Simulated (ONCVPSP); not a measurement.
Scattering properties, ONCV potential for U (Z = 92)

- Element: uranium (U)
- Generator: ONCVPSP 4.0.1
- Type: optimised norm-conserving Vanderbilt (ONCV)
- Functional: LDA (Perdew-Zunger)
- Relativity: scalar-relativistic
- Frozen core: [Xe] 4f14 5d10
- Valence charge: 14
- Reference configuration: 5f3 6s2 6p6 6d1 7s0.5 (charge +1.5)
- Partial waves: 6s+7s: rc 2.40 bohr, ncon 3, nbas 6, qcut 6.3 1/bohr, 2 projectors; 6p: rc 1.95 bohr, ncon 4, nbas 8, qcut 3.8 1/bohr, 2 projectors, debl 3.1 Ha; 6d: rc 4.00 bohr, ncon 4, nbas 9, qcut 4.8 1/bohr, 1 projector; 5f: rc 1.25 bohr, ncon 3, nbas 6, qcut 8.8 1/bohr, 2 projectors, debl 0.7 Ha
- Local potential: polynomial inside 0.85 bohr (lpopt 5, dvloc0 0 Ha)
- Core correction: Teter function fitted to the true core (icmod 2), fcfact 0.15

The phase is arctan(r·R′/R) of the radial function R(r), unwrapped; energies in Ha, scanned from -4 to 5 Ha. A pole is an energy at which the radial function vanishes at the test radius. The pseudo phase is shifted by a multiple of π to meet the all-electron one at the reference energy, and phase errors are pseudo minus all-electron; the curves can meet again beyond the range given. Levels narrower than the energy grid can be missing from the lists of poles.

Q: For each channel, where are the poles, and over which energies does the pseudopotential scatter like the atom?

A:

| channel | radius (bohr) | reference energy (Ha) | poles, all-electron | poles, pseudo | unbroken range about the reference energy with phases within 0.05 rad | phase error 1 Ha above the reference energy (rad) |
| --- | --- | --- | --- | --- | --- | --- |
| s | 2.43 | -0.45 | -1.93, 2.77 | -1.93, 1.33, 2.88 | below 1.2 | -0.006 |
| p | 1.98 | -1.21 | 0.25 | 0.25 | below 3.3 | -0.000 |
| d | 4.07 | -0.41 | -0.29, 1.13, 3.40 | -0.29, 1.02, 2.73 | below 0.1 | -0.029 |
| f | 1.27 | -0.48 | 2.55 | 2.55 | the whole range | -0.000 |

Note: ghosts flagged at negative energy: s at -648.5 eV, p at -258.7 eV, d at -159.1 eV; GHOST(+) flagged for s at 36.6 eV. A true bound ghost makes a file unfit for plane-wave use.

Phases in the d channel:

| E (Ha) | all-electron | pseudo |
| --- | --- | --- |
| -3.98 | 1.470 | 1.470 |
| -3.74 | 1.466 | 1.466 |
| -3.50 | 1.462 | 1.462 |
| -3.26 | 1.457 | 1.457 |
| -3.02 | 1.452 | 1.452 |
| -2.78 | 1.445 | 1.445 |
| -2.54 | 1.437 | 1.437 |
| -2.30 | 1.428 | 1.428 |
| -2.06 | 1.417 | 1.417 |
| -1.82 | 1.402 | 1.402 |
| -1.58 | 1.383 | 1.383 |
| -1.34 | 1.355 | 1.355 |
| -1.10 | 1.311 | 1.311 |
| -0.86 | 1.221 | 1.220 |
| -0.62 | 0.857 | 0.855 |
| -0.38 | -1.375 | -1.375 |
| -0.14 | -1.766 | -1.769 |
| 0.10 | -2.237 | -2.278 |
| 0.34 | -4.008 | -4.092 |
| 0.58 | -4.490 | -4.519 |
| 0.82 | -4.623 | -4.646 |
| 1.06 | -4.695 | -4.724 |
| 1.30 | -4.753 | -4.803 |
| 1.54 | -4.820 | -4.963 |
| 1.78 | -4.947 | -6.442 |
| 2.02 | -5.569 | -7.620 |
| 2.26 | -7.422 | -7.756 |
| 2.50 | -7.679 | -7.815 |
| 2.74 | -7.760 | -7.856 |
| 2.98 | -7.803 | -7.896 |
| 3.22 | -7.834 | -7.948 |
| 3.46 | -7.860 | -8.060 |
| 3.70 | -7.886 | -8.774 |
| 3.94 | -7.916 | -10.667 |
| 4.18 | -7.962 | -10.855 |
| 4.42 | -8.056 | -10.917 |
| 4.66 | -8.471 | -10.951 |
| 4.90 | -10.496 | -10.975 |

The phases are scanned on a grid, which can step over a narrow ghost, so a range of agreement may be shorter than given.

Timing: the ONCVPSP run behind this took 4 s on one thread (processor not recorded).
